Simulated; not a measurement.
```yaml
crystal:
  periodic: [false, false, false]
  atoms:
    - {symbol: Ta, position_ang: [-0.229407, -0.044445, -5.625988]}
    - {symbol: N, position_ang: [-0.097344, -0.012523, -1.708384]}
    - {symbol: Si, position_ang: [0.075490, 0.016980, 2.119133]}
    - {symbol: C, position_ang: [2.229900, 3.329843, 3.349333]}
    - {symbol: C, position_ang: [1.951290, -3.437547, 3.414400]}
    - {symbol: C, position_ang: [-3.763671, 0.189968, 3.655092]}
    - {symbol: H, position_ang: [1.193287, 5.370769, 2.554180]}
    - {symbol: H, position_ang: [2.363086, 3.450875, 5.767162]}
    - {symbol: H, position_ang: [4.491680, 3.258960, 2.482078]}
    - {symbol: H, position_ang: [2.149101, -3.484389, 5.830378]}
    - {symbol: H, position_ang: [0.708939, -5.402836, 2.730987]}
    - {symbol: H, position_ang: [4.180071, -3.605228, 2.478102]}
    - {symbol: H, position_ang: [-4.893235, 2.208914, 2.933544]}
    - {symbol: H, position_ang: [-5.075476, -1.703883, 2.903720]}
    - {symbol: H, position_ang: [-3.745582, 0.172866, 6.079559]}
    - {symbol: O, position_ang: [3.279376, 1.741003, -7.106282]}
    - {symbol: H, position_ang: [4.990790, 2.593371, -6.211356]}
    - {symbol: O, position_ang: [-3.607288, 2.125740, -6.879475]}
    - {symbol: H, position_ang: [-5.145352, 3.169076, -5.878361]}
    - {symbol: O, position_ang: [-0.493416, -4.033709, -6.932441]}
    - {symbol: H, position_ang: [-0.562194, -5.903739, -5.955357]}
basis:
  gaussian: {orbitals: def2-TZVP}
hamiltonian: {xc: {name: PBEsol}, dispersion: d3bjatm}
scf: {omitted_lower_state_checks: [starts]}
```

```sh
$ dft run in.yaml --threads 4 --pin off --events-out ev --progress --plain --max-ram 6963MiB
```

Shortened log:

```
Functional definition: PBEsol
2265 factors; their error is unknown
mean field evaluation 1: about -20044.1674 eV, gradient 2.0e2 eV
mean field evaluation 2: about -18215.5617 eV, gradient 4.7e2 eV
mean field evaluation 4: about -16902.2456 eV, gradient 4.1e2 eV
mean field evaluation 8: about -20207.7432 eV, gradient 1.5e1 eV
mean field evaluation 16: about -20209.9645 eV, gradient 5.9e-1 eV
mean field evaluation 32: about -20210.1020 eV, gradient 9.7e-2 eV
mean field evaluation 64: about -20210.1040 eV, gradient 3.4e-5 eV
mean field -20210.10397312 eV, -742.7076221118 hartree, gradient 2.0e-6 eV, S^2 0.000000; 0 other end points of the search recorded, 0 dependent functions left out
reference -20210.10411820 eV, -742.7076274431 hartree; 44, 44 occupied and 322, 322 virtual orbitals, 2265 factors
Total energy: -20210.25910551 eV, -742.7133231217 hartree
Checks for a lower state left out: starts
```

In this input the geometry is stretched to more than twice its size. Self-consistency was reached. The result belongs to that input, not to the species as meant.

In the def2 sets Ta takes a core potential; there is no spin–orbit coupling.

Cost: the run behind this (21 atoms in its input) needed 1.7 min (wall time) on 4 threads of Arm Neoverse V1. The host was shared with other jobs. The program was a development build.
